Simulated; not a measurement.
Results of a calculation; reference values are marked as such.
Species: Es3+. Configuration: [Rn] 5f10 (the NIST ground configuration). Level of theory: non-relativistic Kohn-Sham, SCAN, spin-polarised, spherical densities, point nucleus; open shells are filled with parallel spins first (spin-orbit coupling, left out, can overturn this in heavy ions); meta-GGA in the generalised Kohn-Sham scheme; relativity is left out, which matters for an element this heavy (a radial shooting solver on a logarithmic mesh with Libxc functionals). Some entries of the table are withheld. Estimate them.

orbital,occ.,eigenvalue (hartree),<r> (bohr),r(max) (bohr)
1s down,1,-4304.096,0.01527,0.01014
1s up,1,-4304.096,0.01527,0.01014
2s up,1,-759.4161,0.06369,0.05470
2s down,1,-759.4116,0.06369,0.05470
2p up,3,-736.4564,0.05367,0.04234
2p down,3,-736.4538,0.05367,0.04234
3s up,1,-197.2106,0.1576,0.1471
3s down,1,-197.1917,0.1576,0.1471
3p up,3,-185.7076,0.1493,0.1376
3p down,3,-185.6881,0.1493,0.1376
3d up,5,-164.2555,0.1291,0.1072
3d down,5,-164.2358,0.1291,0.1072
4s up,1,-52.63258,0.3315,0.3175
4s down,1,-52.62345,0.3314,0.3175
4p up,3,-47.15038,0.3299,0.3137
4p down,3,-47.13912,0.3299,0.3138
4d up,5,-36.94282,0.3238,0.3006
4d down,5,-36.92683,0.3238,0.3006
4f up,7,-22.79687,0.3057,0.2515
4f down,7,-22.77045,0.3056,0.2516
5s up,1,-12.40906,0.6717,0.6421
5s down,1,-12.29259,0.6714,0.6411
5p up,3,-10.17786,0.6956,0.6578
5p down,3,-10.05875,0.6955,0.6567
5d up,5,-6.23179,0.7586,0.6949
5d down,5,-6.11014,0.7596,0.6936
6s up,1,(1),1.501,1.367
6s down,1,(2),1.514,1.376
6p up,3,-1.81200,1.667,1.490
6p down,3,-1.79125,1.678,1.507
5f up,7,(3),1.008,0.8042
5f down,3,(4),1.021,0.8047

Answer. 
(1) 6s up eigenvalue (hartree): -2.43462
(2) 6s down eigenvalue (hartree): -2.41897
(3) 5f up eigenvalue (hartree): -1.59785
(4) 5f down eigenvalue (hartree): -1.48316

Run time: the calculation behind this needed 0.22 s of wall time on one thread (processor not recorded).
